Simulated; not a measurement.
Values are calculated unless marked as measured or tabulated.
Dispersion coefficients C6 (hartree bohr^6) between ground-configuration atoms and ions, from the Casimir-Polder integral (3/pi) of alpha_A(iw) alpha_B(iw). Code: a radial shooting solver on a logarithmic mesh with Libxc functionals. Model: scalar-relativistic Kohn-Sham, LDA (Slater exchange, VWN5 correlation), spin-polarised, spherical densities, finite nucleus; open shells are filled with parallel spins first (spin-orbit coupling, left out, can overturn this in heavy ions); Fermi nuclear charge, rms radius of each element as measured or else 0.836 A^(1/3) + 0.57 fm. Response by self-consistent Sternheimer equations with the Hartree and adiabatic LDA kernel, the relativistic mass of each level held fixed and spin-orbit coupling left out. For heavy and open-shell atoms this level of theory can miss by tens of per cent.

| C6 | Zn | Tl2+ | Cs2+ | Ge3+ | Ga+ | Ag3+ |
|---|---|---|---|---|---|---|
| Zn | 257.4 |  |  |  |  |  |
| Tl2+ | 125.0 | 76.11 |  |  |  |  |
| Cs2+ | 131.8 | 80.35 | 85.38 |  |  |  |
| Ge3+ | 55.46 | 31.98 | 33.74 | 13.65 |  |  |
| Ga+ | 144.1 | 76.10 | 80.59 | 33.12 | 83.50 |  |
| Ag3+ | 54.09 | 36.97 | 38.81 | 15.13 | 34.31 | 18.93 |

Static polarisabilities (bohr^3): Zn ([Ar] 3d10 4s2) 36.15, Tl2+ ([Xe] 4f14 5d10 6s1) 11.73, Cs2+ ([Kr] 4d10 5s2 5p5) 11.70, Ge3+ ([Ar] 3d10 4s1) 5.643, Ga+ ([Ar] 3d10 4s2) 16.70, Ag3+ ([Kr] 4d8) 4.163. The combination rule 2 Ca Cb / ((alpha_b/alpha_a) Ca + (alpha_a/alpha_b) Cb) gives 35.86 for Ag3+-Tl2+, against 36.97 from the integral.

Timing: 6 timed runs behind this took 0.76 to 1.9 s of wall time each (median 0.99 s), on one thread (processor not recorded).
